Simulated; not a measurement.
Results of a calculation; reference values are marked as such.
Species: Bk+. Configuration: [Rn] 5f9 7s0.75 7p0.25 (fractional occupations, a model configuration). Level of theory: scalar-relativistic Kohn-Sham, r2SCAN, spin-polarised, spherical densities, finite nucleus; open shells are filled with parallel spins first (spin-orbit coupling, left out, can overturn this in heavy ions); meta-GGA in the generalised Kohn-Sham scheme; Fermi nuclear charge, rms radius 5.82 fm (estimated from 0.836 A^(1/3) + 0.57 fm) (a radial shooting solver on a logarithmic mesh with Libxc functionals).

Radial electron density D(r) = 4 pi r^2 rho(r):

r (bohr)   D(r) (e/bohr)  spin D(r)
0.0006062          15.47   0.000261
0.0007171          19.26   0.000323
0.0008415          23.62   0.000394
0.0009955          29.12   0.000481
0.001168           35.34   0.000578
0.001382           43.00   0.000694
0.001622           51.45   0.000817
0.001918           61.55   0.000958
0.002251           72.25    0.00110
0.002642           83.85    0.00123
0.003125           96.60    0.00136
0.003667           108.8    0.00145
0.004338           120.8    0.00149
0.005091           130.7    0.00145
0.006022           138.4    0.00131
0.007067           142.2    0.00106
0.00836            142.2   0.000696
0.009811           138.6   0.000272
0.01151            132.8  -0.000154
0.01362            126.7  -0.000491
0.01598            124.3  -0.000589
0.01891            128.7  -0.000376
0.02219            140.8  0.0000779
0.02625            160.1   0.000545
0.0308             179.5   0.000528
0.03643            192.5  -0.000402
0.04275            191.7   -0.00187
0.05017            178.5   -0.00192
0.05935            160.7    0.00501
0.06965            153.3     0.0280
0.08239            163.3     0.0858
0.09669            181.3      0.193
0.1144             188.0      0.381
0.1342             170.1      0.637
0.1588             137.4      0.955
0.1863             119.0       1.22
0.2187             125.1       1.29
0.2587             138.6       1.05
0.3035             131.2      0.559
0.3591             98.74     0.0720
0.4214             66.26     0.0410
0.4984             49.60      0.767
0.5849             46.93       2.15
0.6919             43.90       3.78
0.812              35.85       4.81
0.9529             26.60       5.00
1.127              19.42       4.36
1.323              14.78       3.25
1.565              10.64       2.03
1.836              6.955       1.15
2.172              3.847      0.641
2.549              1.955      0.453
3.015             0.9439      0.395
3.539             0.5276      0.352
4.153             0.3283      0.280
4.912             0.1929      0.181
5.765            0.09897     0.0962
6.819            0.03917     0.0386
8.002            0.01289     0.0128
9.466           0.003076    0.00306
11.11          0.0005845   0.000583

D(r) has 4 maxima, at r = 0.00766, 0.0392, 0.111, 0.269 bohr, and minima at 0.0159, 0.0691, 0.192 bohr, inside which lie 1.82, 10.76, 30.15 electrons.

Time and hardware: the run behind this needed 0.53 s of wall time on one thread (processor not recorded).
